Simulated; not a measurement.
Program: an electronic-structure code.

Input:

```yaml
crystal:
  periodic: [false, false, false]
  atoms:
    - { symbol: Ge, position_ang: [0.481057, -0.526801, 0.269461] }
    - { symbol: Ge, position_ang: [0.331677, -0.279446, 2.682891] }
    - { symbol: H, position_ang: [-0.829519, -1.160792, 3.187236] }
    - { symbol: H, position_ang: [1.680975, -0.765599, 3.263104] }
    - { symbol: H, position_ang: [0.098642, 1.210954, 3.008371] }
    - { symbol: O, position_ang: [1.874048, 0.352401, -0.400392] }
    - { symbol: H, position_ang: [1.911955, 0.261814, -1.372965] }
    - { symbol: F, position_ang: [-0.945322, 0.005239, -0.625188] }
    - { symbol: F, position_ang: [0.606148, -2.209241, -0.226274] }
    - { symbol: Br, position_ang: [-3.164292, 0.89268, 1.160855] }
    - { symbol: H, position_ang: [-4.07757, 1.26669, 2.209602] }
basis:
  gaussian: { orbitals: def2-SVP }
hamiltonian:
  xc: pbe
neb:
  order_check: false
  images: 3
  f_tol: 0.05
  max_iterations: 8
  climbing: true
  final_atoms:
    - { symbol: Ge, position_ang: [-0.23458428, 0.07324004, -0.9282457] }
    - { symbol: Ge, position_ang: [-0.01792652, -0.00746758, 3.42700356] }
    - { symbol: H, position_ang: [-0.71053673, 0.32664706, 4.76820597] }
    - { symbol: H, position_ang: [1.30517227, -0.76722707, 3.66920688] }
    - { symbol: H, position_ang: [0.22726247, 1.2677094, 2.59262309] }
    - { symbol: O, position_ang: [0.21922601, -1.28670854, 0.09897354] }
    - { symbol: H, position_ang: [-0.34515769, -1.32587413, 0.90183203] }
    - { symbol: F, position_ang: [0.26491843, 1.57831352, -0.20518771] }
    - { symbol: F, position_ang: [0.70198816, -0.09462654, -2.37447318] }
    - { symbol: Br, position_ang: [-2.46443473, 0.22602386, -1.41905245] }
    - { symbol: H, position_ang: [-0.9781284, -0.94213103, 2.62581497] }
  initial_path: idpp
  relax_end_points: true
```

Run as:

```bash
$ dft run input.yaml --threads 4 --pin off --max-ram 5120MiB --backend cpu --events-out ev --progress --plain --runs-dir out
```

Problem. Does this input run?

Solution. The input was rejected before any iteration.

```
Error: invalid value for `basis.gaussian`: such a run doesn't read neb.relax_end_points; remove what it names
```

Cost: the PBE/def2-SVP path search behind this (11 atoms in its input) lasted 0.02 s of wall time on 4 threads of Arm Neoverse V2. The host was shared, so the time is rough. The program was a development build.
